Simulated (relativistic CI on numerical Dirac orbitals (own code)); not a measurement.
Po LXX: q coefficients

Computed by Dirac-Coulomb-Breit CI, orbitals from a KLI potential per configuration, derivatives by finite differences, unscaled Slater integrals, QED left out (own radial code, finite nucleus).

Configuration list (outside the closed core [Ne]): 3s²3p³, 3s²3p²3d, 3s3p⁴, 3s²3p3d², 3p⁵, 3s3p³3d, 3p³3d², 3s3p²3d². Levels of other configurations are missing.

With x = (α/α₀)² − 1 an excitation energy changes as ω = ω₀ + qx; K = 2q/ω₀ is the relative enhancement. Terms are leading LS components, so labels can repeat.

Lowest level 3s²3p³ ²P°3/2.

| Level | ω₀ (cm⁻¹) | q (cm⁻¹) |
| --- | --- | --- |
| 3s²3p²3d ²D3/2 | 2210234 | 158300 |
| 3s²3p²3d ²D5/2 | 3522243 | 1.4e+06 |
| 3s²3p³ ⁴S°3/2 | 5169182 | 6.938e+06 |
| 3s²3p³ ²D°5/2 | 5278922 | 6.927e+06 |
| 3s²3p³ ²P°1/2 | 5427495 | 6.944e+06 |
| 3s3p⁴ ⁴P5/2 | 6965203 | 7.479e+06 |
| 3s3p⁴ ²P3/2 | 7216897 | 7.309e+06 |
| 3s3p⁴ ²S1/2 | 7259890 | 7.443e+06 |
| 3s²3p²3d ⁴F5/2 | 7341587 | 7.073e+06 |
| 3s²3p²3d ⁴D1/2 | 7375819 | 7.1e+06 |
| 3s²3p²3d ⁴D3/2 | 7392546 | 7.148e+06 |
| 3s²3p²3d ²G7/2 | 7458405 | 7.064e+06 |
| 3s²3p²3d ²D5/2 | 7758228 | 7.151e+06 |
| 3s²3p²3d ²P1/2 | 7876885 | 7.239e+06 |
| 3s²3p²3d ²D3/2 | 7914822 | 7.316e+06 |
| 3s²3p²3d ⁴D7/2 | 8518008 | 8.294e+06 |
| 3s²3p²3d ²G9/2 | 8642486 | 8.286e+06 |
| 3s²3p²3d ²P3/2 | 8650408 | 8.325e+06 |
| 3s²3p²3d ²F5/2 | 8683716 | 8.324e+06 |
| 3s²3p²3d ²D5/2 | 8859972 | 8.289e+06 |
| 3s²3p²3d ²F7/2 | 8883015 | 8.313e+06 |
| 3s²3p²3d ²D3/2 | 8965411 | 8.325e+06 |
| 3s²3p²3d ²P1/2 | 9001612 | 8.315e+06 |

At this charge energies of transitions that change n are usually good to better than 1 %, and those within a shell (Δn = 0) to a few per cent.

Which transition from the lowest level has the largest |K|?

3s²3p³ ⁴S°3/2 at 5169182 cm⁻¹, K = 2.68.
